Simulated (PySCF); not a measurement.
Intended: HNP (SMILES [NH+]#P), charge +1, singlet, geometry from GFN2-xTB, PBE0/6-31G* (PySCF).

Here is a job for PySCF.
```python
from pyscf import gto, scf, dft

mol = gto.Mole()
mol.atom = '''
    N    -0.00000000   -0.00000000   -0.90423766
    P     0.00000000    0.00000000    0.54908364
    H    -0.00000000   -0.00000000   -1.90659095
'''
mol.basis = '6-31g*'
mol.charge = 1
mol.verbose = 4
mol.build()

mf = dft.RKS(mol)
mf.xc = '0.25*HF + PBE, PBE'
mf.kernel()
```

What the program printed (banner, timings and long lists left out):

```
PySCF version 2.14.0

[INPUT] verbose = 4
[INPUT] num. atoms = 3
[INPUT] num. electrons = 22
[INPUT] charge = 1
[INPUT] spin (= nelec alpha-beta = 2S) = 0
[INPUT] symmetry False subgroup None
[INPUT] Mole.unit = angstrom
[INPUT] Symbol           X                Y                Z      unit          X                Y                Z       unit  Magmom
[INPUT]  1 N      0.000000000000   0.000000000000  -0.904237660000 AA    0.000000000000   0.000000000000  -1.708761528918 Bohr   0.0
[INPUT]  2 P      0.000000000000   0.000000000000   0.549083640000 AA    0.000000000000   0.000000000000   1.037617699079 Bohr   0.0
[INPUT]  3 H      0.000000000000   0.000000000000  -1.906590950000 AA    0.000000000000   0.000000000000  -3.602934727074 Bohr   0.0

nuclear repulsion = 45.1600739080023
number of shells = 16
number of NR pGTOs = 82
number of NR cGTOs = 34
basis = 6-31g*
ecp = {}

******** <class 'pyscf.dft.rks.RKS'> ********
method = RKS
initial guess = minao
damping factor = 0
level_shift factor = 0
DIIS = <class 'pyscf.scf.diis.CDIIS'>
diis_start_cycle = 1
diis_space = 8
diis_damp = 0
SCF conv_tol = 1e-09
SCF conv_tol_grad = None
SCF max_cycles = 50
direct_scf = True
direct_scf_tol = 1e-13
XC library pyscf.dft.libxc version 7.1.2
    S. Lehtola, C. Steigemann, M. J. T. Oliveira, and M. A. L. Marques,  SoftwareX 7, 1–5 (2018)
XC functionals = 0.25*HF + PBE, PBE
    J. P. Perdew, K. Burke, and M. Ernzerhof,  Phys. Rev. Lett. 77, 3865 (1996)
    J. P. Perdew, K. Burke, and M. Ernzerhof,  Phys. Rev. Lett. 78, 1396 (1997)
    J. P. Perdew, K. Burke, and M. Ernzerhof,  Phys. Rev. Lett. 77, 3865 (1996)
    J. P. Perdew, K. Burke, and M. Ernzerhof,  Phys. Rev. Lett. 78, 1396 (1997)
radial grids:
    Treutler-Ahlrichs [JCP 102, 346 (1995); DOI:10.1063/1.469408] (M4) radial grids

becke partition: Becke, JCP 88, 2547 (1988); DOI:10.1063/1.454033
pruning grids: <function nwchem_prune>
grids dens level: 3
symmetrized grids: False
atomic radii adjust function: <function treutler_atomic_radii_adjust>
small_rho_cutoff = 0
Set gradient conv threshold to 3.16228e-05
Initial guess from minao.
tot grids = 42896
init E= -404.007790207445
  HOMO = -0.525997553744786  LUMO = -0.230923480591353  gap/eV = 8.02937
cycle= 1 E= -403.385967702364  delta_E= 0.622  |g|= 0.587  |ddm|= 2.01
  HOMO = -0.666868565207313  LUMO = -0.399232904506848  gap/eV = 7.28274
cycle= 2 E= -402.742228574449  delta_E= 0.644  |g|=  1.6  |ddm|= 1.71
  HOMO = -0.737202921627219  LUMO = -0.435092457529221  gap/eV = 8.22084
cycle= 3 E= -403.473675544408  delta_E= -0.731  |g|= 0.0762  |ddm|= 1.32
  HOMO = -0.732277282273198  LUMO = -0.431495595744161  gap/eV = 8.18469
cycle= 4 E= -403.475450571875  delta_E= -0.00178  |g|= 0.0109  |ddm|= 0.0893
  HOMO = -0.731243032639161  LUMO = -0.429298629559849  gap/eV = 8.21633
cycle= 5 E= -403.475487199122  delta_E= -3.66e-05  |g|= 0.00152  |ddm|= 0.0126
  HOMO = -0.731741847305842  LUMO = -0.42956443457832  gap/eV = 8.22267
cycle= 6 E= -403.475487805425  delta_E= -6.06e-07  |g|= 0.000167  |ddm|= 0.00142
  HOMO = -0.731740623927154  LUMO = -0.429574446419708  gap/eV = 8.22236
cycle= 7 E= -403.475487811812  delta_E= -6.39e-09  |g|= 3.23e-05  |ddm|= 0.000136
  HOMO = -0.731738380458625  LUMO = -0.429569327413805  gap/eV = 8.22244
cycle= 8 E= -403.475487812138  delta_E= -3.26e-10  |g|= 3e-06  |ddm|= 3.42e-05
  HOMO = -0.731739005475214  LUMO = -0.429569504315575  gap/eV = 8.22245
Extra cycle  E= -403.475487812125  delta_E= 1.32e-11  |g|= 7.91e-06  |ddm|= 7.77e-06
converged SCF energy = -403.475487812125
```

Task: Find the mistake and give the fix.

Result: The exchange weights add up to more than one. The run ends without an error, but with the wrong result: -403.47549 Eh against -396.15533 Eh for the correct input (-7.32 Eh). Signs: functional in use 0.25*HF + PBE, PBE in place of pbe0. Mend: '0.25*HF + 0.75*PBE, PBE'.
```diff
 mf = dft.RKS(mol)
-mf.xc = '0.25*HF + PBE, PBE'
+mf.xc = 'pbe0'
 mf.kernel()
```
